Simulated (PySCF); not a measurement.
Species: C4H10BF2GaO.
Z-matrix (Å and degrees, PBE0-D3(BJ)/def2-SVP geometry), rows numbered from 1:
```
F 
B   1  1.3527
F   2  1.3559  1  115.51
C   2  1.6048  1  117.03  3  -142.44
C   4  1.5417  2  113.67  1   -45.05
C   5  1.5348  4  104.05  2  -100.85
O   6  1.4446  5  105.79  4     7.23
Ga  7  2.0600  6  114.24  5    87.62
C   7  1.4462  6  105.29  5   -32.78
H   4  1.1024  2  106.64  1    78.62
H   5  1.0992  4  111.06  2    19.77
H   5  1.0996  4  112.25  2   139.96
H   6  1.0976  5  114.95  4   125.29
H   6  1.1009  5  112.54  4  -109.49
H   8  1.6425  7   90.42  6   -69.20
H   8  1.5602  7  102.66  6   177.20
H   8  1.5646  7  101.95  6    42.30
H   9  1.1032  4  114.18  2  -161.28
H   9  1.0987  4  115.02  2   -33.92
```

Method used: PySCF, TDDFT wB97X-D/def2-SVPD, vertical, gas phase, core orbitals frozen in the response. The wB97X-D/def2-SVPD calculation is non-relativistic and has no spin–orbit coupling, an omission that weighs most on gallium.

Frontier orbitals with the atoms that hold most of them (Löwdin shares over 4%, at most four atoms; ? is withheld):

| orbital | ε (eV) | atoms |
| --- | --- | --- |
| LUMO+2 | 2.08 | Ga8 26%, B2 9%, C6 8%, H14 6% |
| LUMO+1 | 1.57 | Ga8 64%, H17 8%, H16 7%, O7 4% |
| LUMO | 1.14 | ? |
| HOMO | ? | ? |
| HOMO-1 | -10.60 | Ga8 38%, H17 28%, H16 23% |
| HOMO-2 | -11.29 | O7 35%, C6 11%, C5 11%, H14 8% |
| HOMO-3 | -11.45 | Ga8 17%, O7 10%, C9 10%, H16 9% |

Problem. Give the leading atoms of the LUMO.

Solution. Ga8 (bonded to O and 3 H) 39%; H17 (bonded to Ga) 9%; H16 (bonded to Ga) 8%; H15 (bonded to Ga) 8%. By element: gallium 39%, hydrogen 26% or more.

Problem. Which atoms hold the HOMO, and with what shares?

Solution. C4 (bonded to B, 2 C and H) 19%; H15 (bonded to Ga) 15%; Ga8 (bonded to O and 3 H) 13%; B2 (bonded to C and 2 F) 13%.

Problem. What is the HOMO energy, and the HOMO–LUMO gap?

Solution. ε(HOMO) = -9.90 eV; the gap is 11.04 eV (0.4056 hartree).

Problem. The HOMO–LUMO gap is 11.04 eV. Where does the response calculation put the lowest singlet, and from which orbitals?

Solution. S1 is at 6.81 eV (f = 0.109), 4.23 eV below the gap, made of HOMO→LUMO (90%). 

Problem. One configuration dominates each of S1 and S2. Which, and how do the shares of the two leading atoms of either orbital change from the occupied to the empty one?

Solution. 
- S1 (6.81 eV, f 0.109), HOMO→LUMO (90%): C4 19% → at most 9%, H15 15% → 8%, Ga8 13% → 39%, H17 at most 13% → 9%
- S2 (7.06 eV, f 0.014), HOMO-1→LUMO (90%): Ga8 38% → 39%, H17 28% → 9%

Löwdin shares depend on the basis, the more so with diffuse functions.

One conformer stands for the species.

Time and hardware: the TDDFT wB97X-D/def2-SVPD run behind this (19 atoms in its input) needed 7.9 min of wall time on one thread of Arm Neoverse V2, with a peak memory of 1.3 GiB. The host was shared, so the time is rough.
